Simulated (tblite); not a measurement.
C₃H₁₂NSi₂ (doublet state).
Structure used (GFN2-xTB), in Å, numbered top down from 1:
```xyz
18
C3H12NSi2 angstrom
C      0.0737   -0.6569   -1.4351
N     -0.1760   -0.3641   -0.1212
C     -1.4648   -0.7851    0.3732
C     -2.5752    0.1799   -0.0338
Si     0.8020    0.7650    0.7761
Si     3.0034    0.3958    0.2040
H     -0.4770   -1.4522   -1.9003
H      1.0008   -0.3291   -1.8607
H     -1.6863   -1.7827   -0.0218
H     -1.4146   -0.8482    1.4622
H     -3.5395   -0.1855    0.3104
H     -2.5981    0.2758   -1.1168
H     -2.3936    1.1611    0.3978
H      0.3879    2.1675    0.5313
H      0.3986    0.5000    2.1657
H      3.8803    0.9278    1.2517
H      3.4190    1.0568   -1.0388
H      3.3505   -1.0196    0.0446
```

All values are computed: GFN2-xTB (tblite) harmonic vibrations without scaling, gas phase. The method is semi-empirical: single wavenumbers can be off by several per cent or more. Modes of hydrogen on silicon can be 10 to 20 % off. One conformer, not necessarily the lowest. Open shells enter through the occupations alone, without spin polarisation, and single modes of such species can be off by tens of per cent.

Harmonic wavenumbers (cm⁻¹): 40.8, 67.0, 86.0, 123.1, 196.4, 205.2, 278.2, 313.7, 377.0, 397.3, 403.3, 444.1, 461.7, 476.7, 489.1, 588.0, 682.4, 717.7, 792.7, 813.2, 823.7, 831.8, 838.7, 947.6, 1037.2, 1080.5, 1098.0, 1217.5, 1262.3, 1328.5, 1351.3, 1397.6, 1433.6, 1481.8, 1485.7, 1498.9, 2056.7, 2172.9, 2213.4, 2228.9, 2231.6, 2925.8, 2969.5, 3037.9, 3038.6, 3042.4, 3114.3, 3163.7.

A = 5040, B = 1118, C = 994.0 MHz; mass 118.051 u (most abundant isotopes); point group C1, symmetry number 1; spin multiplicity 2.

Problem. Zero-point energy?

Solution. ½Σν̃ = 29632 cm⁻¹ = 84.72 kcal/mol.

Problem. What is S at 400 K and 1 bar for an ideal gas of classical rigid rotors and harmonic oscillators?

Solution. Translation 41.70, rotation 29.32, vibration 42.85, spin (R ln 2) 1.38: S = 115.2 cal/(mol K).

Problem. And Cp and H(400 K) − H(0)?

Solution. Cp = 49.67 cal/(mol K), of which vibrations give 41.72 (their classical limit is 48 R = 95.4); H(400 K) − H(0) = 12.01 kcal/mol without the zero-point energy, 8.83 from vibrations.

Problem. What must be added to the electronic energy to get the Gibbs energy at 400 K and 1 bar?

Solution. ZPE + [H(400 K) − H(0)] − T·S = 84.72 + 12.01 − 46.10 = 50.63 kcal/mol.

Problem. Which modes carry the vibrational entropy at 400 K?

Solution. 40.8 cm⁻¹: 5.80; 67.0 cm⁻¹: 4.82; 86.0 cm⁻¹: 4.33; 123.1 cm⁻¹: 3.62; 196.4 cm⁻¹: 2.72; 205.2 cm⁻¹: 2.64 cal/(mol K); the other 42 give 18.93 together.

Problem. How do the functions run with temperature in this model?

Solution. 
```json
{"T (K)": "150", "S (cal/(mol K))": "79.7", "Cp (cal/(mol K))": "25.2", "H − H(0) (kcal/mol)": "2.46", "G − H(0) (kcal/mol)": "-9.50", "ln q(vib)": "3.38"}
{"T (K)": "250", "S (cal/(mol K))": "95.2", "Cp (cal/(mol K))": "36.1", "H − H(0) (kcal/mol)": "5.53", "G − H(0) (kcal/mol)": "-18.27", "ln q(vib)": "6.23"}
{"T (K)": "298.15", "S (cal/(mol K))": "102.0", "Cp (cal/(mol K))": "40.8", "H − H(0) (kcal/mol)": "7.38", "G − H(0) (kcal/mol)": "-23.02", "ln q(vib)": "7.60"}
{"T (K)": "600", "S (cal/(mol K))": "138.1", "Cp (cal/(mol K))": "62.9", "H − H(0) (kcal/mol)": "23.34", "G − H(0) (kcal/mol)": "-59.49", "ln q(vib)": "15.84"}
{"T (K)": "900", "S (cal/(mol K))": "166.3", "Cp (cal/(mol K))": "76.1", "H − H(0) (kcal/mol)": "44.35", "G − H(0) (kcal/mol)": "-105.29", "ln q(vib)": "23.19"}
```

q(vib) and H(0) count from the zero-point level.

Hindered rotation and anharmonicity are outside this model. Other conformers, if any are populated, would add a mixing term that is left out. The structure is chiral; the term R ln 2 for an equal mix with its mirror image is left out.

Hardware: one thread of an Arm Neoverse V1 (shared host). Cost: 0.68 s of wall time. This covers the Hessian and the dipole derivatives.
